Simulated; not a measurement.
Input:

Input:
```yaml
crystal:
  periodic: [false, false, false]
  atoms:
    - {symbol: C, position_ang: [-0.00000000, -0.00000000, -0.63123353]}
    - {symbol: N, position_ang: [0.00000000, 0.00000000, 0.54105731]}
basis:
  gaussian:
    orbitals: aug-cc-pVDZ
total_charge: 2
magnetization: {spin_polarized: true, initial_magnetization: 1}
correlation: {method: ccsd_t, electrons: outside_noble_gas}
```

**Question.** Predict the final energy.

**Answer.** -91.06920 Eh (CCSD(T)/aug-cc-pVDZ). The basis has 46 functions.

This state (charge 2, doublet) is run at the relaxed geometry of the species with charge 1 and multiplicity 1.

The program attaches cautions to this result: large difference.

The determinant is spin-contaminated: <S^2> is 2.08 against 0.75 for a pure state.
